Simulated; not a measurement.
Consider the formal exchange of groups at a Ga–I bond: `[CH3][Ga]([Cl])[I]` + `CC(C)C(C)C` → `C[CH](C)[Ga]([CH3])[Cl]` + `CC(C)I`.

Gas-phase electronic energies from the program, PBE0-D4/def2-TZVP geometries. CBS: MP2 limit from def2 TZ/QZ plus the TZ coupled-cluster correction, frozen cores. DFT in def2-TZVPP. HSE06 is defined as in plane-wave codes. def2 core potentials past Kr. For Ga, I outer-core shells are correlated without core-valence functions, which leaves a few kJ/mol of doubt a bond. Scalar relativity is left out up to krypton. Each species was taken in one conformer, which may not be the lowest.

| level | ΔE (kcal/mol) |
| --- | --- |
| HSE06-D4 | 36.7 |
| ωB97M-V | 36.9 |
| CCSD/def2-SVP | 42.0 |
| MP2/CBS(def2) | 34.7 |

Q: What does CCSD(T)/CBS give? (Estimate.)

A: the program gave: +34.7 kcal/mol. The listed levels differ from it by 2.0, 2.2, 7.3, 0.0 kcal/mol.

Largest T1 diagnostic among the species: 0.010.

Leaving LDA and LC-ωPBE aside and taking each functional with its dispersion term where it has one, the values, not all of them listed here, spread over 5.7 kcal/mol, from BLYP-D4 to r2SCAN0-D4. LDA lies +2.6 kcal/mol from PBE without D4. From r2SCAN to r2SCAN0 (25 % exact exchange), in def2-TZVPP and without D4, ΔE moves by +2.0 kcal/mol.

CCSD(T)/CBS has its own doubt, a few kJ/mol and more with outer-core shells, so smaller differences from it don't rank the levels.

Wall-clock times of runs on species here (7 to 16 atoms): HSE06-D4/def2-TZVPP single point, 2 s on one NVIDIA H100 GPU, with 3 threads; PBE0-D4/def2-TZVP vibrational analysis (3 runs), 2 to 4.1 min each on 2 to 4 threads, plus one NVIDIA H100 GPU for one of the runs. The processor was Arm Neoverse V2 (where recorded). Some hosts and some GPUs were shared, and the program was a development build.
